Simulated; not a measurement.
All-electron atom: Fl I in [Rn] 5f14 6d10 7s1 7p2 6f1 (a chosen configuration; the ground configuration is not known). Method: non-relativistic Kohn-Sham, Tao-Mo meta-GGA, spin-polarised, spherical densities, point nucleus; open shells are filled with parallel spins first (spin-orbit coupling, left out, can overturn this in heavy ions); meta-GGA in the generalised Kohn-Sham scheme; relativity is left out, which matters for an element this heavy; computed with a radial shooting solver on a logarithmic mesh with Libxc functionals.

Local quantities along the radius. ELF = 1/(1 + alpha^2) is the electron localisation function; alpha = (tau - tau_W)/tau_unif compares the Pauli kinetic energy density with that of the uniform gas (summed over spins); -r V(r) is the screened charge that the Kohn-Sham potential of spin up presents (atomic units); 4 pi r^2 rho is in e/bohr; r v_xc is r times the local exchange-correlation potential of spin up (hartree bohr, multiplicative part alone).

| r (bohr) | ELF | alpha | -r V(r) | 4 pi r^2 rho | r v_xc |
|---|---|---|---|---|---|
| 0.001105 | 0.999 | 0.02950 | 113.2 | 12.84 | -0.1760 |
| 0.001596 | 0.999 | 0.03431 | 112.8 | 23.97 | -0.2244 |
| 0.002306 | 0.998 | 0.04271 | 112.3 | 42.57 | -0.2877 |
| 0.003332 | 0.997 | 0.05863 | 111.5 | 70.42 | -0.3663 |
| 0.004814 | 0.992 | 0.09254 | 110.3 | 105.3 | -0.4546 |
| 0.006956 | 0.970 | 0.1765 | 108.7 | 136.9 | -0.5322 |
| 0.01005 | 0.852 | 0.4169 | 106.5 | 149.5 | -0.5402 |
| 0.01452 | 0.486 | 1.028 | 103.4 | 142.1 | -0.4835 |
| 0.02098 | 0.353 | 1.353 | 99.42 | 149.4 | -0.6079 |
| 0.03031 | 0.619 | 0.7852 | 94.29 | 196.4 | -0.8114 |
| 0.0438 | 0.659 | 0.7194 | 87.67 | 219.7 | -0.9354 |
| 0.06328 | 0.402 | 1.220 | 79.49 | 196.4 | -0.9621 |
| 0.09143 | 0.594 | 0.8262 | 69.97 | 222.2 | -1.204 |
| 0.1321 | 0.514 | 0.9730 | 59.16 | 193.8 | -1.244 |
| 0.1924 | 0.499 | 1.002 | 47.56 | 174.7 | -1.401 |
| 0.278 | 0.654 | 0.7269 | 36.54 | 142.3 | -1.528 |
| 0.4016 | 0.297 | 1.537 | 26.37 | 73.43 | -1.306 |
| 0.5803 | 0.706 | 0.6448 | 17.67 | 76.03 | -1.655 |
| 0.8384 | 0.326 | 1.438 | 10.82 | 32.42 | -1.274 |
| 1.211 | 0.677 | 0.6914 | 6.508 | 21.07 | -1.455 |
| 1.75 | 0.474 | 1.054 | 3.627 | 8.184 | -1.074 |
| 2.529 | 0.351 | 1.361 | 2.456 | 2.419 | -1.042 |
| 3.654 | 0.697 | 0.6590 | 1.719 | 0.9014 | -0.8511 |
| 5.279 | 0.162 | 2.277 | 1.085 | 0.1548 | -0.4551 |
| 7.628 | 0.001 | 27.65 | 1.069 | 0.03097 | -0.6114 |
| 11.02 | 0.011 | 9.473 | 0.7306 | 0.05949 | -0.4719 |
| 15.92 | 0.026 | 6.078 | 0.6742 | 0.07955 | -0.5944 |
| 23.01 | 0.008 | 11.13 | 0.5679 | 0.02223 | -0.5612 |
| 33.24 | 0.000 | 97.03 | 0.2149 | 0.0005974 | -0.2148 |

On this mesh the ELF has minima near r = 0.021, 0.063, 0.16, 0.40, 0.84, 2.1 bohr, which separate the shells, and maxima near 0.036 (0.70), 0.11 (0.65), 0.23 (0.69), 0.58 (0.71), 1.2 (0.68), 3.7 (0.70).

Cost: the run behind this needed 0.4 s of wall time on one thread (processor not recorded).
